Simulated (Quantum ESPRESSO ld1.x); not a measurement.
All-electron atom: the californium ion Cf3+ in [Rn] 5f9 (the NIST ground configuration). Method: non-relativistic Kohn-Sham, LDA (Slater exchange, VWN5 correlation), spin-unpolarised, spherical densities, point nucleus; relativity is left out, which matters for an element this heavy; computed with ld1.x of Quantum ESPRESSO 7.5.

Radial electron density D(r) = 4 pi r^2 rho(r):

```
   r/bohr * D(r) (the largest magnitude, 184, reaches the edge; | marks zero)
 0.002577 |         *
 0.003465 |               *
 0.004622 |                     *
 0.006214 |                            *
 0.008354 |                                  *
  0.01123 |                                     *
  0.01498 |                                    *
  0.02014 |                                  *
  0.02708 |                                       *
  0.03641 |                                                 *
  0.04856 |                                                      *
  0.06529 |                                                 *
  0.08778 |                                                *
    0.118 |                                                     *
   0.1574 |                                            *
   0.2116 |                                    *
   0.2845 |                                        *
   0.3795 |                          *
   0.5102 |             *
   0.6859 |             *
   0.9222 |        *
     1.23 |    *
    1.654 |  *
    2.223 |*
    2.989 *
    3.987 *
     5.36 *
```

D(r) has 5 maxima, at r = 0.0116, 0.0478, 0.118, 0.273, 0.638 bohr, and minima at 0.0195, 0.0779, 0.203, 0.535 bohr, inside which lie 1.90, 11.42, 31.11, 62.21 electrons.

Run time: the run behind this needed 0.62 s of wall time on one thread (processor not recorded).
